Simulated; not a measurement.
Q: Neutral berkelium: order these configurations by energy. All-electron calculation, scalar-relativistic Kohn-Sham, r2SCAN, spin-polarised, spherical densities, finite nucleus; meta-GGA in the generalised Kohn-Sham scheme; Fermi nuclear charge, rms radius of each element as measured or else 0.836 A^(1/3) + 0.57 fm. Program: a radial shooting solver on a logarithmic mesh with Libxc functionals. Open shells are filled with parallel spins first. [Rn] 5f8 6d1 7s2; [Rn] 5f8 7s2 7p1; [Rn] 5f9 6d1 7s1; [Rn] 5f9 7s1 7p1; [Rn] 5f9 7s2.

A: From the lowest, in eV above it: [Rn] 5f9 7s2 0.000; [Rn] 5f8 6d1 7s2 1.337; [Rn] 5f9 6d1 7s1 2.100; [Rn] 5f9 7s1 7p1 2.263; [Rn] 5f8 7s2 7p1 2.805.

Cost: 5 timed runs behind this took 0.35 to 3.4 s of wall time each (median 0.36 s), on one thread (processor not recorded).
